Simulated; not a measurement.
Basis-set extrapolation for C3HF4, SMILES `F/[C]=C(\F)C(F)F` radical (PBE0-D4/def2-TZVP geometry, frozen core). Multiplicity 2, UHF reference.

|  | def2-TZVPP | def2-QZVPP |
| --- | --- | --- |
| HF | -512.046103 | -512.068112 |
| MP2 correlation | -1.405418 | -1.531099 |
| CCSD(T) correlation | -1.482947 | not run |

Energies in hartree. Use E(X) = E(∞) + A·exp(−7.88·√X) for Hartree–Fock and E(X) = E(∞) + B·X^(−2.97) for correlation, with X = 3 and 4, and add CCSD(T) minus MP2 of the smaller set to the MP2 limit.

Problem. What is the CCSD(T) energy at the basis-set limit?

Solution. HF limit: -512.068112 + (-0.022009) × 0.13774 = -512.07114. MP2 limit: -1.531099 + (-0.125681) × 0.74074 = -1.62420. Higher-order term: -1.482947 − (-1.405418) = -0.07753. Total: -513.77287 hartree, 153.0 kcal/mol below CCSD(T)/def2-TZVPP.

The UHF reference is spin-contaminated (⟨S²⟩ = 0.94, T1 = 0.025).

Wall-clock times of runs on this molecule (8 atoms): PBE0-D4/def2-QZVPP single point, 11 s; PBE0-D4/def2-TZVP vibrational analysis, 4.9 min. They ran on one NVIDIA H100 GPU, with 3 threads (processor not recorded). Some GPUs were shared, so the times are rough. The program was a development build.
